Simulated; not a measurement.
The numbers below are computed, except where a source is named.
All-electron atom: the bohrium ion Bh2+ in [Rn] 5f14 6d4 7s1. Level of theory: Dirac Kohn-Sham, LDA (Slater exchange, Perdew-Wang correlation), spin-unpolarised, spherical densities, finite nucleus; open shells fill j = l - 1/2 first; Fermi nuclear charge, rms radius 5.97 fm (estimated from 0.836 A^(1/3) + 0.57 fm) (a radial shooting solver on a logarithmic mesh with Libxc functionals).

Radial electron density D(r) = 4 pi r^2 rho(r):

```
   r/bohr * D(r) (the largest magnitude, 215, reaches the edge; | marks zero)
0.0008711 |           *
 0.001022 |             *
  0.00119 |                *
 0.001397 |                   *
 0.001626 |                      *
 0.001893 |                         *
 0.002221 |                             *
 0.002586 |                                 *
  0.00301 |                                    *
 0.003532 |                                        *
 0.004112 |                                          *
 0.004787 |                                             *
 0.005618 |                                              *
  0.00654 |                                              *
 0.007675 |                                              *
 0.008935 |                                            *
   0.0104 |                                          *
  0.01221 |                                        *
  0.01421 |                                       *
  0.01654 |                                        *
  0.01941 |                                           *
   0.0226 |                                               *
  0.02631 |                                                   *
  0.03088 |                                                      *
  0.03594 |                                                      *
  0.04218 |                                                   *
  0.04911 |                                               *
  0.05717 |                                            *
  0.06709 |                                              *
   0.0781 |                                                  *
  0.09092 |                                                      *
   0.1067 |                                                     *
   0.1242 |                                              *
   0.1458 |                                       *
   0.1697 |                                    *
   0.1975 |                                       *
   0.2318 |                                         *
   0.2699 |                                     *
   0.3142 |                            *
   0.3687 |                   *
   0.4292 |                *
   0.4997 |                *
   0.5864 |               *
   0.6826 |             *
   0.8011 |          *
   0.9326 |       *
    1.086 |     *
    1.274 |   *
    1.483 |  *
    1.727 | *
    2.026 |*
    2.359 |*
    2.746 *
    3.223 *
    3.752 *
    4.403 *
    5.125 *
    5.967 *
    7.002 *
```

D(r) has 5 maxima, at r = 0.00633, 0.0332, 0.0954, 0.228, 0.520 bohr, and minima at 0.0144, 0.0586, 0.166, 0.458 bohr, inside which lie 2.19, 10.65, 30.39, 63.80 electrons.

Cost: the run behind this needed 0.28 s (wall time) on one thread (processor not recorded).
